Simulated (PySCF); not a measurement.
# Finite-field polarisability of Ca²⁺ (calcium, charge +2)

[Ar], closed-shell 1S. Computed with PySCF 2.14 in aug-cc-pwCVTZ-X2C (9s8p6d3f, 84 functions), with scalar relativity by spin-free X2C-1e. Frozen: [Ne]. Energy changes in a uniform field (μhartree):

```tsv
axis	F (au)	HF	MP2	CCSD	CCSD(T)
x	0.0079	-100.797	-101.429	-101.384	-101.533
x	0.0158	-403.224	-405.755	-405.573	-406.168
```

Task: Derive α along x at CCSD(T) from the two fields.

Result: With ΔE = −αF²/2 − γF⁴/24, α = −(16 ΔE(F) − ΔE(2F))/(6F²) = 3.254 bohr³.

Task: And the mean polarisability at each level?

Result: HF 3.230, MP2 3.250, CCSD 3.249, CCSD(T) 3.254 bohr³.
